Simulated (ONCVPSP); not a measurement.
## neptunium: one change to an ONCV potential, before and after

Np, optimised norm-conserving Vanderbilt (ONCV), made with ONCVPSP 4.0.1 (PBE, scalar-relativistic). Core [Xe] 4f14 5d10, reference 5f4 6s2 6p6 6d1 7s1.5 (charge +0.5). Waves: 6s+7s: rc 2.75 bohr, ncon 4, nbas 8, qcut 4.2 1/bohr, 2 projectors; 6p: rc 1.95 bohr, ncon 4, nbas 7, qcut 3.6 1/bohr, 2 projectors, debl 2.3 Ha; 6d: rc 2.95 bohr, ncon 4, nbas 8, qcut 2.9 1/bohr, 1 projector; 5f: rc 1.30 bohr, ncon 4, nbas 9, qcut 7.8 1/bohr, 2 projectors, debl 1.7 Ha. Local part: polynomial inside 1.15 bohr (lpopt 1, dvloc0 0 Ha). Core correction: Teter function fitted to the true core (icmod 2), fcfact 0.7.

Change: s: nproj 3.

Cutoffs: the cutoffs (Ha) at which the residual kinetic energy of the hardest occupied pseudo-wave falls to 1 and 0.1 mHa per electron; they do not see the model core or the augmentation charge, which bear on the density cutoff. Errors are all-electron minus pseudo energies relative to the spin-unpolarised reference configuration.

Question: What does the change do?

Answer: The potential gets neither clearly harder nor softer (192 Ha and 219 Ha → 192 Ha and 219 Ha); both files keep a bound ghost (s); the errors of the 4 common tests hardly move; the range in which the s phases agree widens (upper end 2.5 → at the end of the scan).

| quantity | base | changed |
| --- | --- | --- |
| cutoff, loose | 192 Ha | 192 Ha |
| cutoff, tight | 219 Ha | 219 Ha |
| bound ghosts | s | s |
| GHOST(+) flags under 300 eV | d at 20.5 eV, p at 61.0 eV | d at 20.5 eV, p at 61.0 eV |
| error for 5f4 6s2 6p6 6d1 7s2, meV [ΔE -2.77 eV] | +1.5 | +1.5 |
| error for 5f4 6s2 6p6 6d1 7s1, meV [ΔE 4.05 eV] | -2.6 | -2.5 |
| error for 5f4 6s2 6p6 6d1 7s0, meV [ΔE 16.31 eV] | -13 | -12 |
| error for 5f5 6s2 6p6 6d0 7s2, meV [ΔE -3.75 eV] | -91 | -88 |
| s: phases at 2.79 bohr within 0.05 rad from the reference energy up to (Ha; the scan ends near 5) | 2.5 | to the end of the scan |
| p: phases at 1.97 bohr within 0.05 rad from the reference energy up to (Ha; the scan ends near 5) | 2.2 | 2.2 |
| d: phases at 3.00 bohr within 0.05 rad from the reference energy up to (Ha; the scan ends near 5) | 0.5 | 0.5 |
| f: phases at 1.32 bohr within 0.05 rad from the reference energy up to (Ha; the scan ends near 5) | to the end of the scan | to the end of the scan |
| rms error of d²Exc/dni dnj with the model core, mHa | 1.57 | 1.57 |

 A true bound ghost makes a file unfit for plane-wave use even where its test errors are small: the radial tests pick states by their node count and pass the ghost by.

The phases are scanned on a grid, which can step over a narrow ghost, so a range of agreement may be shorter than given.

Run times: of two timed runs behind this, the shorter took 6.8 s of wall time and the longer 8.2 s, on one thread (processor not recorded).
